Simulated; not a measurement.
The strontium ion Sr4+, configuration [Ar] 3d10 4s2 4p3.5 4f0.5 (fractional occupations, a model configuration). All-electron calculation, scalar-relativistic Kohn-Sham, r2SCAN, spin-polarised, spherical densities, finite nucleus; open shells are filled with parallel spins first (spin-orbit coupling, left out, can overturn this in heavy ions); meta-GGA in the generalised Kohn-Sham scheme; Fermi nuclear charge, rms radius 4.224 fm. Program: a radial shooting solver on a logarithmic mesh with Libxc functionals.

Local quantities along the radius. ELF = 1/(1 + alpha^2) is the electron localisation function; alpha = (tau - tau_W)/tau_unif compares the Pauli kinetic energy density with that of the uniform gas (summed over spins). tau is taken from the large components.

```
   r/bohr * ELF (the largest magnitude, 1, reaches the edge; | marks zero)
 0.003104 |                                                      *
  0.00414 |                                                      *
 0.005477 |                                                      *
 0.007306 |                                                      *
 0.009744 |                                                      *
  0.01289 |                                                      *
   0.0172 |                                                      *
  0.02293 |                                                    *
  0.03059 |                                                *
  0.04047 |                                 *
  0.05398 |                 *
    0.072 |                   *
  0.09526 |                                  *
   0.1271 |                                          *
   0.1695 |                                  *
   0.2242 |               *
   0.2991 |                     *
   0.3989 |                                        *
   0.5278 |                                         *
   0.7039 |                       *
   0.9388 |           *
    1.242 |                                   *
    1.657 |                                         *
     2.21 |          *
    2.924 |*
      3.9 *
    5.201 *
    6.882 *
    9.179 *
```

On this mesh the ELF has minima near r = 0.062, 0.26, 0.94 bohr, which separate the shells, and maxima near 0.13 (0.78), 0.46 (0.78), 1.4 (0.79).

Self-consistent cycle (total energy in hartree, residual of the potential): 1: -3163.986155, 1e+01; 2: -3171.588525, 6e+00; 3: -3174.798165, 6e-01; 4: -3174.830452, 3e-01; 5: -3174.846890, 6e-02; 6: -3174.847631, 1e-03; 7: -3174.847655, 3e-04; 8: -3174.847653, 5e-05; 9: -3174.847653, 3e-05; 10: -3174.847653, 2e-05; 11: -3174.847653, 1e-06.

The calculation behind this took 0.24 s of wall time on one thread (processor not recorded).
